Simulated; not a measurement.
At16+, configuration [Xe] 4f14 5d1.

Method: non-relativistic Kohn-Sham, LB94 model potential, spin-polarised, spherical densities, point nucleus; open shells are filled with parallel spins first (spin-orbit coupling, left out, can overturn this in heavy ions); relativity is left out, which matters for an element this heavy; computed with a radial shooting solver on a logarithmic mesh with Libxc functionals.

Energy parts (hartree):
| part | energy |
|---|---|
| kinetic | 21220.7443 |
| electron-nucleus | -49587.4177 |
| Hartree | 7551.6441 |
(The LB94 potential has no energy functional, so no total or exchange-correlation energy is given.)

Orbitals (lengths in bohr, moments of r in powers of bohr; r(90%) holds 90 % of the orbital's charge):
orbital  occ.  eigenvalue (hartree)      <r>  r(90%)  <1/r>
1s down     1             -3149.752  0.01779  0.0316  84.48
1s up       1             -3149.751  0.01779  0.0316  84.48
2s up       1             -546.4666  0.07465   0.114  19.96
2s down     1             -546.4628  0.07465   0.114  19.96
2p up       3             -527.7815  0.06299   0.102  20.02
2p down     3             -527.7795  0.06299   0.102  20.02
3s up       1             -142.1026   0.1870   0.272  7.799
3s down     1             -142.1012   0.1870   0.272  7.798
3p up       3             -133.0578   0.1777   0.264  7.764
3p down     3             -133.0555   0.1777   0.264  7.764
3d up       5             -116.1297   0.1545   0.238  7.710
3d down     5             -116.1247   0.1545   0.238  7.710
4s up       1             -42.11169   0.4058   0.578  3.461
4s down     1             -42.10788   0.4059   0.578  3.460
4p up       3             -38.06245   0.4069   0.586  3.384
4p down     3             -38.05885   0.4070   0.586  3.383
4d up       5             -30.55320   0.4069   0.601  3.228
4d down     5             -30.55017   0.4070   0.602  3.227
4f up       7             -20.28368   0.4023   0.626  2.967
4f down     7             -20.28224   0.4024   0.627  2.966
5s up       1             -16.67983   0.8272    1.16  1.635
5s down     1             -16.67653   0.8263    1.16  1.638
5p up       3             -15.12774   0.8594    1.21  1.561
5p down     3             -15.12205   0.8584    1.21  1.564
5d up       1             -12.40204   0.9350    1.33  1.410
5d down     0             -12.39209   0.9339    1.33  1.412

The highest occupied level is 5d up at -337.48 eV. The density falls to 0.001 e/bohr^3 at r = 1.96 bohr. The electron density at the nucleus is 4.422e+05 e/bohr^3. Summed over all electrons, <r^2> = 14.12 bohr^2, which gives a Langevin (diamagnetic) susceptibility term of -11.2 x 10^-6 cm^3/mol. The spin density at the nucleus is -0.730 e/bohr^3 (1s 0.038, 2s -0.366, 3s 0.201, 4s 0.796, 5s -1.400).

The calculation behind this took 0.37 s of wall time on one thread (processor not recorded).
